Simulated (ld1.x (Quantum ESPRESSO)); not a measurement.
## Cutoff test, strontium (Sr), TM semilocal

ld1.x (Quantum ESPRESSO) 7.5 input, shortened:

```
&input
   title='Sr', zed=38., rel=1, dft='REVPBE', iswitch=3,
   config='[Kr] 4d0 5s2 5p0'
 /
 &inputp
   pseudotype=1, tm=.true., lloc=2,
   nlcc=.true.
 /
3
4S  1  0   2.00   0.00  1.70  1.70  0.0
4P  2  1   6.00   0.00  2.10  2.10  0.0
4D  3  2   0.00   0.00  3.35  3.35  0.0
 &test
   configts(1)='4s2 4p6 4d0 5s2 5p0'
 /
```

Occupied shells without a wave of their own: 5s. They enter only through the test configuration that unscreens the potential, and ld1.x also counts them in the model core charge.

The pseudo-atom Hamiltonian at the reference potential is diagonalised in spherical Bessel functions j_l(qr) that vanish at 20 bohr, with q² up to the cutoff. All-electron valence levels (Ry): 4s -3.0077, 5s -0.2566, 4p -1.6790, 5p -0.0947, 4d -0.0919.

Task: How do the lowest levels (Ry) of each channel move with the cutoff, and are there ghosts?

Result:

```tsv
cutoff (Ry)	s #1	s #2	s #3	p #1	p #2	d #1	d #2	Σ f·Δε (mRy)
8	-2.8062	-0.2505	-0.0034	-1.5771	-0.0865	-0.0638	0.0482	1044.7
15	-2.9315	-0.2572	-0.0046	-1.6772	-0.0960	-0.0911	0.0430	180.0
25	-2.9974	-0.2647	-0.0059	-1.6783	-0.0961	-0.0918	0.0429	26.8
40	-3.0023	-0.2652	-0.0060	-1.6790	-0.0962	-0.0918	0.0429	11.9
55	-3.0071	-0.2656	-0.0061	-1.6790	-0.0962	-0.0918	0.0429	1.3
80	-3.0074	-0.2657	-0.0061	-1.6790	-0.0962	-0.0918	0.0429	0.5
400	-3.0077	-0.2657	-0.0061	-1.6790	-0.0962	-0.0918	0.0429	0.0
```

Result: no extra level below or beside the all-electron valence levels (s, p, d tested); the semilocal form is local in each channel, so this says nothing of the separable form that plane-wave codes build from it; 10 mRy is reached at 45 Ry and 1 mRy at 60 Ry.

ld1.x takes every shell without a wave as core, so the model core holds the 5s electrons as well and exchange and correlation see them twice. This cancels in the reference configuration, but the file is broken for other ones, and its errors say nothing about a proper core correction. Its largest configuration-test error is -1094 meV.

Time and hardware: the run behind this took 3.9 s (wall time) on one thread (processor not recorded).
